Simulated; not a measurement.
Values are calculated unless marked as measured or tabulated.
P3+, configuration [Ne] 3s2.

Code: a radial shooting solver on a logarithmic mesh with Libxc functionals. Model: scalar-relativistic Kohn-Sham, BP86, spin-polarised, spherical densities, point nucleus.

Energy parts (hartree):
part                      energy
total                 -339.93235
kinetic                341.08565
electron-nucleus      -793.97452
Hartree                135.17607
exchange-correlation   -22.21954

Orbitals (lengths in bohr, moments of r in powers of bohr; r(max) is where P^2 peaks; r(90%) holds 90 % of the orbital's charge):
| orbital | occ. | eigenvalue (hartree) | <1/r> | r(max) | r(90%) |
|---|---|---|---|---|---|
| 1s | 2 | -78.10192 | 14.65 | 0.06762 | 0.185 |
| 2s | 2 | -7.81190 | 2.829 | 0.4182 | 0.814 |
| 2p | 6 | -5.99723 | 2.720 | 0.3532 | 0.807 |
| 3s | 2 | -1.68203 | 0.8244 | 1.473 | 2.46 |
| 3p | 0 | -1.30397 | 0.7354 | 1.602 | 2.75 |

The highest occupied level is 3s at -45.770 eV. Summed over all electrons, <r^2> = 8.767 bohr^2, which gives a Langevin (diamagnetic) susceptibility term of -6.94 x 10^-6 cm^3/mol. The density falls to 0.001 e/bohr^3 at r = 3.07 bohr.

Cost: the calculation behind this needed 0.12 s (wall time) on one thread (processor not recorded).
